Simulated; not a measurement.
The numbers below are computed, except where a source is named.
All-electron atom: Xe III in [Kr] 4d10 5s1.5 5p4.5 (fractional occupations, a model configuration). Level of theory: Dirac Kohn-Sham, Wu-Cohen GGA, spin-unpolarised, spherical densities, point nucleus; open shells are shared between the two j in proportion to 2j + 1 (a radial shooting solver on a logarithmic mesh with Libxc functionals).

Normalised radial functions P(r) = r R(r) (large component), r in bohr:

r	4p3/2	5s1/2	5p1/2
0.00331	0.0090	0.0706	0.0063
0.00438	0.0152	0.0855	0.0094
0.005795	0.0253	0.1012	0.0142
0.007729	0.0422	0.1162	0.0218
0.01023	0.0682	0.1266	0.0329
0.01353	0.1077	0.1280	0.0490
0.01805	0.1672	0.1133	0.0723
0.02388	0.2457	0.0763	0.1017
0.0316	0.3410	0.0127	0.1356
0.04214	0.4387	-0.0756	0.1673
0.05576	0.4949	-0.1624	0.1800
0.07378	0.4528	-0.2087	0.1531
0.09761	0.2521	-0.1651	0.0673
0.1302	-0.1266	-0.0047	-0.0774
0.1723	-0.5409	0.2028	-0.2188
0.2279	-0.7431	0.3091	-0.2608
0.304	-0.4667	0.1612	-0.1138
0.4022	0.2536	-0.1903	0.1715
0.5322	1.0139	-0.4543	0.3922
0.7098	1.3174	-0.3115	0.3140
0.9392	1.0386	0.2039	-0.0781
1.243	0.5428	0.7154	-0.5430
1.644	0.1851	0.8813	-0.7993
2.193	0.0364	0.6678	-0.7299
2.902	0.0040	0.3314	-0.4529
3.839	0.0002	0.1027	-0.1874
5.121	0.0000	0.0173	-0.0465
6.775	0.0000	0.0015	-0.0064

4p3/2: eigenvalue -159.28 eV, 2 radial nodes at r = 0.119, 0.369 bohr, <r> = 0.773 bohr, 90 % of the charge inside 1.13 bohr. 5s1/2: eigenvalue -39.735 eV, 4 radial nodes at r = 0.0331, 0.131, 0.349, 0.851 bohr, <r> = 1.78 bohr, 90 % of the charge inside 2.56 bohr. 5p1/2: eigenvalue -28.070 eV, 3 radial nodes at r = 0.113, 0.343, 0.897 bohr, <r> = 2.03 bohr, 90 % of the charge inside 2.95 bohr.

Timing: the run behind this took 0.26 s of wall time on one thread (processor not recorded).
